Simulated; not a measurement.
One composition, many first guesses: [trisilane]+. Multiplicity 2 throughout.

Start A:

```xyz
11

Si     1.8377     0.7162    -0.0416
Si     0.1819    -0.9024    -0.1026
Si    -1.9683    -0.0687     0.1152
H      3.2055     0.2129    -0.1774
H      1.6539     1.6998    -1.1119
H      1.7985     1.4641     1.2178
H      0.4331    -1.9122     0.9400
H      0.2910    -1.6805    -1.3485
H     -2.2730     0.8900    -0.9501
H     -2.1283     0.6542     1.3796
H     -3.0320    -1.0735     0.0796
```
Charge +1, spin multiplicity 2.

Method: PBE/def2-TZVP, unrestricted.

```
                                                              start                                                                                                               first stationary point  final structure  point group; torsions Si1-Si2-Si3-H9, H4-Si1-Si2-Si3 (°)  ΔE (kcal/mol)
-  ----------------------------------------------------------------  -----------------------------------------------------------------------------------------------------------------------------------  ---------------  --------------------------------------------------------  -------------
A               reference geometry (rough parent molecule geometry)           first-order saddle (C2v; mode on H; against the end: another conformation, H–Si–Si–Si torsions 63/180° against 44/81/161°)       same bonds                                              C2; 81, -161            0.0
B    torsions set: Si1-Si2-Si3-H9 = 60 deg, H4-Si1-Si2-Si3 = 60 deg                                                                                                                              minimum       same bonds                                                C2; 80, 81            0.0
C     torsions set: Si1-Si2-Si3-H9 = 0 deg, H4-Si1-Si2-Si3 = 60 deg  first-order saddle (Cs; mode on H; against the end: another conformation, H–Si–Si–Si torsions 0/63/120/121/180° against 44/80/162°)       same bonds                                                C2; 44, 44            0.0
D    torsions set: Si1-Si2-Si3-H9 = 0 deg, H4-Si1-Si2-Si3 = -60 deg                                                                                                                              minimum       same bonds                                               C2; 44, -80            0.0
E  torsions set: Si1-Si2-Si3-H9 = 120 deg, H4-Si1-Si2-Si3 = 180 deg                                                                                                                              minimum       same bonds                                              C2; 162, 162            0.0
```

A symmetric start tends to keep its symmetry and may stop on a saddle point; such points were followed down their imaginary modes. ΔE is the electronic energy of the final structure above the lowest one found. Bonds are judged by distance (1.2 times the sum of covalent radii, 1.32 for bridging hydrogen, 1.5 where pieces are held stiffly; atoms across a flat four-ring of two O, N, S or halogen bridges, and doubly bridged s-block atoms, are not joined). An optimiser finds the nearest stationary point, so a lower structure may exist.
